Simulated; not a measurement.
**Molecular dynamics of Si5H2Cl**

input.yaml

```yaml
crystal:
  lattice:
    - [11.518769, 0.0, 0.0]
    - [3.83959, 6.650365, 0.0]
    - [0.0, 0.0, 22.578765]
  atoms:
    - { symbol: H, position: [0.1111111, 0.1666667, 0.0442894] }
    - { symbol: H, position: [0.4444444, 0.1666667, 0.0442894] }
    - { symbol: H, position: [0.7777778, 0.1666667, 0.0442894] }
    - { symbol: H, position: [0.1111111, 0.6666667, 0.0442894] }
    - { symbol: H, position: [0.4444444, 0.6666667, 0.0442894] }
    - { symbol: H, position: [0.7777778, 0.6666667, 0.0442894] }
    - { symbol: Si, position: [0.1111111, 0.1666667, 0.1107235] }
    - { symbol: Si, position: [0.4444444, 0.1666667, 0.1107235] }
    - { symbol: Si, position: [0.7777778, 0.1666667, 0.1107235] }
    - { symbol: Si, position: [0.1111111, 0.6666667, 0.1107235] }
    - { symbol: Si, position: [0.4444444, 0.6666667, 0.1107235] }
    - { symbol: Si, position: [0.7777778, 0.6666667, 0.1107235] }
    - { symbol: Si, position: [-0.1111111, 0.3333333, 0.1454355] }
    - { symbol: Si, position: [0.2222222, 0.3333333, 0.1454355] }
    - { symbol: Si, position: [0.5555556, 0.3333333, 0.1454355] }
    - { symbol: Si, position: [-0.1111111, 0.8333333, 0.1454355] }
    - { symbol: Si, position: [0.2222222, 0.8333333, 0.1454355] }
    - { symbol: Si, position: [0.5555556, 0.8333333, 0.1454355] }
    - { symbol: Si, position: [-0.1111111, 0.3333333, 0.2495713] }
    - { symbol: Si, position: [0.2222222, 0.3333333, 0.2495713] }
    - { symbol: Si, position: [0.5555556, 0.3333333, 0.2495713] }
    - { symbol: Si, position: [-0.1111111, 0.8333333, 0.2495713] }
    - { symbol: Si, position: [0.2222222, 0.8333333, 0.2495713] }
    - { symbol: Si, position: [0.5555556, 0.8333333, 0.2495713] }
    - { symbol: Si, position: [0.0, 0.0, 0.2842833] }
    - { symbol: Si, position: [0.3333333, 0.0, 0.2842833] }
    - { symbol: Si, position: [0.6666667, 0.0, 0.2842833] }
    - { symbol: Si, position: [0.0, 0.5, 0.2842833] }
    - { symbol: Si, position: [0.3333333, 0.5, 0.2842833] }
    - { symbol: Si, position: [0.6666667, 0.5, 0.2842833] }
    - { symbol: Cl, position: [0.3333333, 0.0, 0.3799484] }
    - { symbol: Cl, position: [0.6666667, 0.0, 0.3799484] }
    - { symbol: Cl, position: [0.0, 0.5, 0.3799484] }
    - { symbol: Cl, position: [0.3333333, 0.5, 0.3799484] }
    - { symbol: Cl, position: [0.6666667, 0.5, 0.3799484] }
    - { symbol: Si, position: [0.4446324, 0.6794546, 0.5624035], spin: 1.0 }
    - { symbol: H, position: [0.4149753, 0.5240843, 0.5405759] }
    - { symbol: H, position: [0.577758, 0.6349857, 0.5405759] }
    - { symbol: H, position: [0.3411324, 0.8791292, 0.5405759] }
    - { symbol: H, position: [0.4446324, 0.6794546, 0.6279518] }
magnetization:
  spin_polarized: true
basis:
  ecutwfc: 420.0
kpoints:
  mp_grid: { grid: [1, 2, 1] }
hamiltonian:
  xc: pbe
  pseudopotentials: { kind: paw, paw: { folder: soft_1 } }
scf:
  occupations: { method: fermi_dirac, width: 0.02 }
  lower_state_search: "off"
  max_iter: 76
md:
  timestep: 5.0
  n_steps: 50
  ensemble: nve
  initial_velocities: zero
  seed: 625817
  initial_site_velocities:
    - { site: 35, velocity: [0.0, 0.0, -0.030021] }
    - { site: 36, velocity: [0.0, 0.0, -0.030021] }
    - { site: 37, velocity: [0.0, 0.0, -0.030021] }
    - { site: 38, velocity: [0.0, 0.0, -0.030021] }
    - { site: 39, velocity: [0.0, 0.0, -0.030021] }
  constraints: [{ sites: [0, 1, 2, 3, 4, 5, 6, 7, 8, 9, 10, 11] }]
```

Run as:

```bash
$ dft run input.yaml --threads 4 --pin off --max-ram 10240MiB --backend cpu --events-out ev --progress --plain --runs-dir out
```

It starts from an unrelaxed structure (largest force component 1.15 eV/Å).

Output, in part (warnings, step lines):

```
WARN: the starting moments were not kept: the SCF closed with an absolute magnetisation of 1.2e-5 μB, where they sum to 1 μB in size (1 site). That is at most 0.1 of that sum. Measured as dr2_m measures the in/out step, that magnetisation stands 1.1e-11 eV from none, at or under the dr2_threshold …
md step     0: t =     0.00 fs  T =   414.4 K  F+E_penalty+E_count = -21454.39461445 eV  E_kin = 1.500009 eV  conserved = -21452.89460502 eV  (19 SCF iters)
md step     1: t =     5.00 fs  T =   426.3 K  F+E_penalty+E_count = -21454.43773403 eV  E_kin = 1.542783 eV  conserved = -21452.89495106 eV  (12 SCF iters)
md step     2: t =    10.00 fs  T =   452.5 K  F+E_penalty+E_count = -21454.53379939 eV  E_kin = 1.637771 eV  conserved = -21452.89602833 eV  (13 SCF iters)
md step     3: t =    15.00 fs  T =   473.5 K  F+E_penalty+E_count = -21454.60158802 eV  E_kin = 1.713665 eV  conserved = -21452.88792307 eV  (12 SCF iters)
md step     4: t =    20.00 fs  T =   471.9 K  F+E_penalty+E_count = -21454.57423191 eV  E_kin = 1.707953 eV  conserved = -21452.86627883 eV  (14 SCF iters)
md step     5: t =    25.00 fs  T =   447.5 K  F+E_penalty+E_count = -21454.40509949 eV  E_kin = 1.619626 eV  conserved = -21452.78547320 eV  (12 SCF iters)
md step     6: t =    30.00 fs  T =   426.2 K  F+E_penalty+E_count = -21454.25216156 eV  E_kin = 1.542405 eV  conserved = -21452.70975649 eV  (12 SCF iters)
md step     7: t =    35.00 fs  T =   417.4 K  F+E_penalty+E_count = -21453.86720252 eV  E_kin = 1.510529 eV  conserved = -21452.35667303 eV  (12 SCF iters)
md step     8: t =    40.00 fs  T =   422.7 K  F+E_penalty+E_count = -21454.13546285 eV  E_kin = 1.529985 eV  conserved = -21452.60547744 eV  (12 SCF iters)
md step     9: t =    45.00 fs  T =   411.6 K  F+E_penalty+E_count = -21453.82745610 eV  E_kin = 1.489594 eV  conserved = -21452.33786162 eV  (12 SCF iters)
md step    10: t =    50.00 fs  T =   377.6 K  F+E_penalty+E_count = -21454.06247109 eV  E_kin = 1.366683 eV  conserved = -21452.69578761 eV  (13 SCF iters)
md step    11: t =    55.00 fs  T =   322.6 K  F+E_penalty+E_count = -21453.83741590 eV  E_kin = 1.167548 eV  conserved = -21452.66986822 eV  (13 SCF iters)
md step    12: t =    60.00 fs  T =   278.8 K  F+E_penalty+E_count = -21453.74622927 eV  E_kin = 1.009236 eV  conserved = -21452.73699368 eV  (12 SCF iters)
md step    13: t =    65.00 fs  T =   246.6 K  F+E_penalty+E_count = -21453.36086231 eV  E_kin = 0.892501 eV  conserved = -21452.46836112 eV  (13 SCF iters)
md step    14: t =    70.00 fs  T =   258.4 K  F+E_penalty+E_count = -21453.52900169 eV  E_kin = 0.935144 eV  conserved = -21452.59385817 eV  (14 SCF iters)
md step    15: t =    75.00 fs  T =   243.7 K  F+E_penalty+E_count = -21452.98426763 eV  E_kin = 0.882142 eV  conserved = -21452.10212527 eV  (13 SCF iters)
md step    16: t =    80.00 fs  T =   312.4 K  F+E_penalty+E_count = -21453.80948554 eV  E_kin = 1.130514 eV  conserved = -21452.67897200 eV  (12 SCF iters)
md step    17: t =    85.00 fs  T =   384.1 K  F+E_penalty+E_count = -21453.44205236 eV  E_kin = 1.390019 eV  conserved = -21452.05203308 eV  (12 SCF iters)
md step    18: t =    90.00 fs  T =   456.8 K  F+E_penalty+E_count = -21451.16794592 eV  E_kin = 1.653338 eV  conserved = -21449.51460779 eV  (31 SCF iters)
md step    19: t =    95.00 fs  T =   190.1 K  F+E_penalty+E_count = -21450.23095031 eV  E_kin = 0.688146 eV  conserved = -21449.54280401 eV  (25 SCF iters)
md step    20: t =   100.00 fs  T =   288.4 K  F+E_penalty+E_count = -21449.99610348 eV  E_kin = 1.043631 eV  conserved = -21448.95247233 eV  (20 SCF iters)
md step    21: t =   105.00 fs  T =   892.5 K  F+E_penalty+E_count = -21452.71906935 eV  E_kin = 3.230119 eV  conserved = -21449.48895007 eV  (12 SCF iters)
md step    22: t =   110.00 fs  T = 532939.5 K  F+E_penalty+E_count = -21389.17683887 eV  E_kin = 1928.857168 eV  conserved = -19460.31967073 eV  (14 SCF iters)
md step    23: t =   115.00 fs  T = 2210028.4 K  F+E_penalty+E_count = -21442.86177481 eV  E_kin = 7998.711469 eV  conserved = -13444.15030599 eV  (35 SCF iters)
md step    24: t =   120.00 fs  T = 2209477.2 K  F+E_penalty+E_count = -21440.86028855 eV  E_kin = 7996.716753 eV  conserved = -13444.14353577 eV  (54 SCF iters)
md step    25: t =   125.00 fs  T = 2959370.1 K  F+E_penalty+E_count = -21168.82466367 eV  E_kin = 10710.789046 eV  conserved = -10458.03561795 eV  (49 SCF iters)
md step    26: t =   130.00 fs  T = 6037017.2 K  F+E_penalty+E_count = -21338.70948136 eV  E_kin = 21849.655494 eV  conserved = 510.94601244 eV  (59 SCF iters)
md step    27: t =   135.00 fs  T = 6123923.9 K  F+E_penalty+E_count = -21294.78637412 eV  E_kin = 22164.194968 eV  conserved = 869.40859379 eV  (43 SCF iters)
Error: did not converge after 76 iterations: dr2 = 5.15e-6 (threshold 1.00e-7), under the density mixer `msr1`, which `scf.mixing.algorithm: auto` chose by the deck's other keys (type `scf.mixing.algorithm: msr1` to keep it); raise `scf.max_iter`, which need not help a stalled SCF, or adjust the …
```

The run did not converge. The conserved energy changed by up to 560000 meV per atom, so the integration failed: the time step of 5 fs is too long for the fastest motions that this run met, and the later frames carry no physical meaning.

Mean squared displacements from the first frame to the last: H 10831.10 Å², Si 7.78 Å², Cl 17.31 Å².

Last frame:

```xyz
40
Lattice="11.5188 0.0000 0.0000 3.8396 6.6504 0.0000 0.0000 0.0000 22.5788" Properties=species:S:1:pos:R:3
H 1.920 1.108 1.000
H 5.759 1.108 1.000
H 9.599 1.108 1.000
H 3.840 4.434 1.000
H 7.679 4.434 1.000
H 11.519 4.434 1.000
Si 1.920 1.108 2.500
Si 5.759 1.108 2.500
Si 9.599 1.108 2.500
Si 3.840 4.434 2.500
Si 7.679 4.434 2.500
Si 11.519 4.434 2.500
Si -0.038 2.210 3.187
Si 3.833 2.220 3.172
Si 7.654 2.222 3.153
Si 1.900 5.544 3.248
Si 5.765 5.539 3.184
Si 9.596 5.537 3.216
Si 0.027 2.177 5.499
Si 3.800 2.273 5.442
Si 6.008 2.304 6.771
Si 1.950 5.569 5.563
Si 5.687 5.569 5.447
Si 9.622 5.566 5.518
Si -0.010 0.015 6.287
Si 3.818 0.016 5.979
Si 10.719 4.185 2.515
Si 1.886 3.346 6.249
Si 5.710 3.337 6.161
Si 9.454 3.452 6.026
Cl 3.787 0.256 8.106
Cl 7.747 -0.032 8.537
Cl 1.137 3.050 -0.653
Cl 5.494 3.307 8.256
Cl 9.834 3.119 8.289
Si 5.585 13.987 20.017
H 83.599 -283.584 93.459
H -11.864 -91.019 74.454
H 8.028 6.679 11.917
H 7.359 6.701 11.146
```

The run took 45 min on 4 threads of Intel(R) Xeon(R) Platinum 8175M CPU @ 2.50GHz (Skylake/Cascade Lake), with other jobs on the host, peak memory 4.4 GiB.
